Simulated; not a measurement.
```yaml
crystal:
  periodic: [false, false, false]
  atoms:
    - {symbol: Si, position_ang: [-0.107626, -1.570486, -0.163316]}
    - {symbol: C, position_ang: [0.444723, 0.022759, 0.606140]}
    - {symbol: C, position_ang: [-0.428865, 0.206230, -0.582449]}
    - {symbol: C, position_ang: [0.091768, 1.341497, 0.139625]}
basis:
  gaussian: {orbitals: pcseg-2, fitting: {mean_field: def2-universal-jkfit}}
hamiltonian: {xc: {name: TPSS}, dispersion: d4}
output: {forces: true}
```

```sh
$ dft run in.yaml --threads 4 --pin off --events-out ev --progress --plain --max-ram 3916MiB
```

Question: Predict how the program answers.

Answer: The input was rejected before any iteration. The method's name isn't one that the program takes here.
```
Error: YAML parse error: error: line 10 column 19: hamiltonian.xc: no functional is named "TPSS"; the names, which are not case-sensitive, are SVWN5, SPW92, PBE, PBE0, PBEsol, revPBE, revPBE0, RPBE, rPW86-PBE, HSE06, wPBEh, LC-wPBE, HISS, HF, BLYP, B3LYP, B3LYP5, BHLYP, CAM-B3LYP, r2SCAN, r2SCANh, r2SCAN0, r2SCAN50, B97, wB97, wB97X, wB97X-V, B97M-V, wB97M-V, B2PLYP, B2GP-PLYP, PBE0-DH, PBE-QIDH
 8 | basis:
 9 |   gaussian: {orbitals: pcseg-2, fitting: {mean_field: def2-universal-jkfit}}
10 | hamiltonian: {xc: {name: TPSS}, dispersion: d4}
11 | output: {forces: true}
```

The run behind this (4 atoms in its input) lasted 0.05 s of wall time on 4 threads of Arm Neoverse V2. The host was shared with other jobs. The program was a development build.
